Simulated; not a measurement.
C4H9Si, charge +1, singlet, at a GFN2-xTB geometry (a state made from the parent by changing its charge); R2SCAN/STO-3G.

The program was given this input:
Input:
```yaml
crystal:
  periodic: [false, false, false]
  atoms:
    - {symbol: C, position_ang: [2.32814132, -0.66711012, -0.21649868]}
    - {symbol: C, position_ang: [1.47056106, 0.32880403, 0.00992079]}
    - {symbol: Si, position_ang: [-0.38726672, 0.13816622, 0.04106677]}
    - {symbol: C, position_ang: [-1.43119470, 1.65053800, 0.42873888]}
    - {symbol: C, position_ang: [-1.17607110, -1.53215791, -0.30896816]}
    - {symbol: H, position_ang: [2.01604254, -1.68227743, -0.40342937]}
    - {symbol: H, position_ang: [3.39327241, -0.49743624, -0.22139537]}
    - {symbol: H, position_ang: [1.86984957, 1.32244465, 0.19060819]}
    - {symbol: H, position_ang: [-2.04340588, 1.93725168, -0.42637246]}
    - {symbol: H, position_ang: [-2.11450857, 1.45982252, 1.25640428]}
    - {symbol: H, position_ang: [-0.82101995, 2.51347660, 0.69792106]}
    - {symbol: H, position_ang: [-0.91291265, -2.26457865, 0.45456891]}
    - {symbol: H, position_ang: [-0.84976479, -1.93710865, -1.26725196]}
    - {symbol: H, position_ang: [-2.26443812, -1.46636559, -0.33514515]}
basis:
  gaussian:
    orbitals: STO-3G
hamiltonian:
  xc: r2scan
total_charge: 1
accuracy: high
```

Q: Write the output that the program gives for this input, abridged.

A: 
```
Functional definition: r2SCAN
805 factors; integrals over basis functions are off by at most 2.3e-9 eV
mean field evaluation 1: about -12018.6776 eV, gradient 2.7e1 eV
mean field evaluation 2: about -12013.3539 eV, gradient 4.5e1 eV
mean field evaluation 4: about -12021.1985 eV, gradient 3.8e0 eV
mean field evaluation 8: about -12021.0828 eV, gradient 2.6e-1 eV
mean field evaluation 16: about -12021.0831 eV, gradient 2.6e-6 eV
mean field -12021.08314930 eV, -441.7666575541 hartree, gradient 5.0e-8 eV, S^2 0.000000; 0 other end points of the search recorded, 0 dependent functions left out
reference -12021.08314992 eV, -441.7666575766 hartree; 23, 23 occupied and 15, 15 virtual orbitals, 805 factors
Total energy: -12021.08314992 eV, -441.7666575766 hartree
```
